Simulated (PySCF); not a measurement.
BrZn (SMILES [Zn+][Br]), charge +1, singlet, geometry from GFN2-xTB (such geometries of metal compounds can be far from the true shape).

Here is a job for PySCF.
```python
from pyscf import gto, scf, dft

mol = gto.M(
    atom='''
Zn   -0.000000   -0.000000   -1.166834
Br    0.000000    0.000000    1.000144
''',
    basis='3-21g',
    charge=1,
    spin=0,
    verbose=3,
)

mf = dft.RKS(mol)
mf.xc = 'bp86'
mf.kernel()
```

Problem. Predict the HOMO energy from PySCF with BP86/3-21G.

Solution. -12.84 eV

Problem. Predict the total energy from BP86/3-21G.

Solution. -4332.481710 Ha

Problem. What is the computed HOMO-LUMO gap (BP86/3-21G)?

Solution. 1.86 eV

Problem. Predict the number of basis functions from BP86/3-21G.

Solution. 49
